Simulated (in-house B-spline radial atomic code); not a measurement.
Inner levels of dubnium as electrons are removed. A shift is the extra binding of the orbital against the neutral atom ([Rn] 5f14 6d3/2(3) 7s2). The density at the nucleus is averaged over the nuclear charge. Computed with a B-spline radial code for spherical atoms: Dirac-Hartree-Fock, jj configuration that fills j = l - 1/2 first, finite nuclei.

For ions that NIST doesn't list, the configuration is carried over from the isoelectronic series.

A number in brackets counts the electrons of a j subshell.

```csv
ion,configuration,shift of 1s1/2 (eV),radius of 1s1/2 (bohr),Σ<r²> (bohr²),change of density at nucleus (bohr⁻³)
Db82+,[Ar] 3d3/2(4) 3d5/2(1),7019.12,0.011057,0.21962,-184400
Db83+,[Ar] 3d3/2(4),7287.16,0.011057,0.2035,-177586
Db84+,[Ar] 3d3/2(3),7574.83,0.011057,0.18882,-169682
Db85+,[Ar] 3d3/2(2),7865.25,0.011057,0.17444,-161670
Db86+,[Ar] 3d3/2(1),8158.41,0.011057,0.16035,-153547
Db87+,[Ne] 3s2 3p6,8454.34,0.011057,0.14654,-145316
Db88+,[Ne] 3s2 3p1/2(2) 3p3/2(3),8748.86,0.011056,0.12811,-136049
Db89+,[Ne] 3s2 3p1/2(2) 3p3/2(2),9045.5,0.011055,0.10992,-126690
Db90+,[Ne] 3s2 3p1/2(2) 3p3/2(1),9344.26,0.011055,0.091981,-117237
Db91+,[Ne] 3s2 3p1/2(2),9645.14,0.011054,0.074282,-107691
Db92+,[Ne] 3s2 3p1/2(1),10025.9,0.011051,0.061215,-157051
Db93+,[Ne] 3s2,10409.8,0.011049,0.048344,-207450
Db94+,[Ne] 3s1,10744.8,0.011048,0.033756,-537543
Db95+,[He] 2s2 2p6,11082,0.011047,0.019337,-872230
Db96+,[He] 2s2 2p1/2(2) 2p3/2(3),11767.1,0.011043,0.016504,-850590
Db97+,[He] 2s2 2p1/2(2) 2p3/2(2),12457.3,0.011039,0.013722,-828730
Db98+,[He] 2s2 2p1/2(2) 2p3/2(1),13152.5,0.011035,0.01099,-806650
Db99+,[He] 2s2 2p1/2(2),13852.9,0.011031,0.0083075,-784349
Db100+,[He] 2s2 2p1/2(1),14845.4,0.01102,0.0066713,-953646
Db101+,[He] 2s2,15848.3,0.011009,0.0050754,-1.12863e+06
Db102+,[He] 2s1,16631.6,0.011008,0.0026948,-2.38155e+06
Db103+,1s2,17419.9,0.011002,0.00034743,-3.6536e+06
Db104+,1s1,19828.3,0.010944,0.00017188,-9.70674e+06
```

Cost: 24 timed runs behind this took 0.11 to 1.7 s of wall time each (median 0.2 s), on one thread (processor not recorded).
